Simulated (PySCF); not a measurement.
Method: PBE-D3(BJ)/def2-TZVP // B3LYP-D3(BJ)/def2-TZVP run with PySCF. All species are isolated molecules in the gas phase. 

Reference species (SMILES): `N#C[N+]C` (lower triplet) (charge +1, multiplicity 3).

```yaml
highest_occupied_spin_orbital: -14.43 eV
```

Changed species: `C[N+]C` (triplet; the order of the spin states depends on the level) (X = methyl, multiplicity 3; the reference has X = cyano, multiplicity 3).

Problem. Give the shifts of the highest occupied spin orbital.

Solution. the highest occupied spin orbital rises by 1.30 eV, to -13.13 eV.
